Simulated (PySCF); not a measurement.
PySCF was given this input:
```python
from pyscf import gto, scf, cc

mol = gto.M(
    atom='''
N     0.026347   -0.000992    0.293946
O     0.010462    1.102036   -0.126856
O    -0.033516   -1.101168   -0.130347
''',
    basis='cc-pvdz',
    charge=0,
    spin=1,
    verbose=4,
)

mf = scf.UHF(mol)
mf.kernel()

mycc = cc.CCSD(mf)
mycc.kernel()
et = mycc.ccsd_t()
print('E(CCSD(T)) = %.10f' % (mycc.e_tot + et))
```

### Question
What does this run give for the MP2 correlation energy, nuclear repulsion energy, number of basis functions, coupled-cluster correlation energy (without the perturbative part), SCF-reference dipole moment?

### Answer

```json
{
  "MP2 correlation energy": "-0.5417 Eh",
  "nuclear_repulsion_energy": "65.5670 Eh",
  "number_of_basis_functions": "42",
  "coupled-cluster correlation energy (without the perturbative part)": "-0.5340 Eh",
  "SCF-reference dipole moment": "0.65 D"
}
```

These values belong to the state on which the SCF converged, which isn't shown to be the lowest.
